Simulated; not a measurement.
Problem. The mean radii <r> (bohr) of the occupied orbitals of an atom or ion are listed with their occupations. Method: Dirac Kohn-Sham, PBE, spin-unpolarised, spherical densities, point nucleus; computed with a radial shooting solver on a logarithmic mesh with Libxc functionals.

| orbital | occ. | <r> |
|---|---|---|
| 1s1/2 | 2 | 0.01455 |
| 2s1/2 | 2 | 0.06041 |
| 2p1/2 | 2 | 0.04921 |
| 2p3/2 | 4 | 0.05890 |
| 3s1/2 | 2 | 0.1571 |
| 3p1/2 | 2 | 0.1480 |
| 3p3/2 | 4 | 0.1655 |
| 3d3/2 | 4 | 0.1431 |
| 3d5/2 | 6 | 0.1484 |
| 4s1/2 | 2 | 0.3436 |
| 4p1/2 | 2 | 0.3429 |
| 4p3/2 | 4 | 0.3786 |
| 4d3/2 | 4 | 0.3779 |
| 4d5/2 | 6 | 0.3888 |
| 4f5/2 | 6 | 0.3850 |
| 4f7/2 | 8 | 0.3907 |
| 5s1/2 | 2 | 0.7322 |
| 5p1/2 | 2 | 0.7681 |
| 5p3/2 | 4 | 0.8493 |
| 5d3/2 | 4 | 0.9789 |
| 5d5/2 | 6 | 1.010 |
| 6s1/2 | 2 | 1.672 |
| 6p1/2 | 2 | 1.897 |
| 6p3/2 | 4 | 2.132 |

Name the element and its charge. Open shells, if any, are shared by 2j + 1.

Solution. Z = 88, radium, charge +2: Ra2+ in [Rn]. The 1s radius gives Z: for a bare nucleus <r> = (2 gamma + 1)/(2Z) with gamma = sqrt(1 - (Z/c)^2), 0.01439 bohr for Z = 88, and screening makes it slightly larger (0.01455 here). The occupations add up to 86, and the charge is Z minus that.

Time and hardware: the calculation behind this needed 0.26 s on one thread of Arm Neoverse N1. The host was shared with other jobs, which can slow a run.
